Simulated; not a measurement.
**1,2-elimination**

Start structure (TiNH3OF2, closed shell), relaxed at PBE0-D4/def2-TZVP:

Ti1  (-0.002, 0.279, 0.490)
O2  (1.692, -0.202, 0.294)
N3  (-0.937, -0.490, -0.925)
H4  (-0.512, -1.046, -1.653)
F5  (-0.202, 2.033, 0.462)
F6  (-0.693, -0.267, 2.022)
H7  (2.591, 0.118, 0.363)
H8  (-1.937, -0.425, -1.054)
(Å)

The step: TiNH₃OF₂ ([NH2][Ti]([OH])([F])[F]) → TiNHF₂ ([NH][Ti]([F])[F]) + H₂O (still joined by a long Ti–O bond); bonds formed: O2–H4; bonds broken: N3–H4; bonds weakened to dative contacts: Ti1–O2. Program: an electronic-structure code. Basis: def2-TZVPP and def2-QZVPP. Cores are frozen in the correlated methods. Extrapolation: Hartree–Fock as exp(−7.88 √X), correlation as X^−2.97. Energies below are by CCSD(T) at an estimated basis limit (MP2 extrapolated from triple and quadruple zeta, plus CCSD(T) − MP2 in triple zeta).

Question: What are the electronic barrier and the energy of the step, from the start structure to the end structure? (An estimate is asked for; the value comes from the calculation.)

Answer: By the calculation: Barrier 190.9 kJ/mol; step energy 135.9 kJ/mol (uphill); reverse barrier, their difference, 54.9 kJ/mol. Barrier and step energy count from the start structure, the reverse barrier from the end structure.

The saddle point: One imaginary mode of 1389i cm⁻¹.
| pair | start (Å) | saddle (Å) | end (Å) |
| --- | --- | --- | --- |
| O2–H4 | 3.06 | 1.19 | 0.96 |
| Ti1–O2 | 1.77 | 2.01 | 2.11 |
| N3–H4 | 1.01 | 1.42 | 2.81 |

Zero-point energy (harmonic, PBE0-D4): ZPE is 110.0 kJ/mol at the start and 101.7 kJ/mol at the saddle, so the barrier goes from 190.9 to 182.6 kJ/mol.

First-order rate constant out of the start structure at 498 K by transition-state theory, with harmonic vibrational free energies alone and no tunnelling: ΔA‡ = 190.7 kJ/mol, so k = (kB T/h) exp(−ΔA‡/kB T) ≈ 10^-7 s⁻¹ (an order of magnitude at best: rotation, the number of equivalent paths and anharmonicity are left out).

T1 diagnostic: at most 0.026. The T1 diagnostic is large here, which may signal multireference character or strong orbital relaxation, so CCSD(T) is less sure. The restricted Hartree–Fock reference is unstable towards an unrestricted one at one or more of these structures.

Labels in which every atom is bracketed show which atoms are joined, not bond orders.

For scale, one of the runs: CCSD(T)/def2-TZVPP, 230 basis functions, launched by `dft run in.yaml --threads 8 --pin off --events-out ev --progress --plain --max-ram 19148MiB`. The run took 84 s on 8 CPU threads of a Oxide Virtual Turin-like (shared host), with 4.6 GiB of host memory at its peak.
